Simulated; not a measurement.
Compare A (`N=C=C[SiH2][SiH3]`) with its isomer B (`C1=N[SiH2]C[SiH2]1`).

Program: an electronic-structure code. Geometries: PBE0-D4/def2-TZVP. ΔE: electronic, gas phase. CBS: MP2 limit from def2 TZ/QZ plus the TZ coupled-cluster correction, frozen cores. Functionals use def2-TZVPP. One conformer a species, not always the lowest.

Q: Which is lower in electronic energy at CCSD(T)/CBS, and by how much? (Estimate.)

A: the program gave: B, by 160.3 kJ/mol.

Q: Give E(B) − E(A) in kJ/mol with ωB97M-V, PBE0-D4, B2PLYP, CCSD/def2-TZVPP, CCSD(T)/def2-TZVPP, PBE-D4, r2SCAN-D4. (An estimate is asked.)

A: The calculation gave: ωB97M-V -159.1, PBE0-D4 -144.9, B2PLYP -141.3, CCSD/def2-TZVPP -156.0, CCSD(T)/def2-TZVPP -154.8, PBE-D4 -128.3, r2SCAN-D4 -136.8. None reverses the order clearly.

Largest T1 diagnostic: 0.015.

In def2-TZVPP, CCSD(T) changes the Hartree–Fock value by −10.9 kJ/mol (the triples alone add +1.2 kJ/mol) and MP2 changes it by −19.8 kJ/mol. From PBE to PBE0 (25 % exact exchange), in def2-TZVPP and without D4, E(B) − E(A) moves by −17.7 kJ/mol.

Wall-clock times of runs on species here (12 atoms): PBE-D4/def2-TZVPP single point (2 runs), 1.6 to 2.9 s each; CCSD(T)/def2-TZVPP single point (2 runs), 46 s to 2.7 min each. They ran on 4 threads of Arm Neoverse V2 or Intel Xeon 6975P-C. The hosts were shared, so the times are rough. The program was a development build.
